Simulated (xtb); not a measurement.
Input for xtb:
```
$ xtb mol.xyz --gfn 2 --uhf 2 --alpb toluene --json

# file mol.xyz
13

B      0.05650358     0.39417268     0.34215853
C      1.41954857    -0.13518450    -0.48372115
H      1.23896787    -1.03247355    -1.07187377
H      2.08937162    -0.36474791     0.33933365
H      1.85126810     0.63004949    -1.11693327
C     -0.56583753    -0.64972355     1.37286759
H     -0.79811715    -1.61888125     0.91410609
H     -1.49285218    -0.28887489     1.82201511
H      0.10206547    -0.85538698     2.21126460
C     -0.85670585     0.67333727    -1.03925510
H     -1.79304235     1.01427906    -0.60819344
H     -1.02816575    -0.22719148    -1.62518173
H     -0.43404466     1.44178876    -1.67467795
```

The molecule is trimethylborane in a triplet state (two unpaired electrons), an excited state: its ground state is a closed-shell singlet.

Task: What does this run give for the partial charges in atom order, total energy, dipole moment?

Result: 
partial charges in atom order: B1 0.11, C2 -0.12, H3 0.04, H4 0.06, H5 0.04, C6 -0.18, H7 0.00, H8 0.01, H9 0.01, C10 -0.12, H11 0.06, H12 0.04, H13 0.04
total energy: -12.059122 Ha
dipole moment: 1.56 D
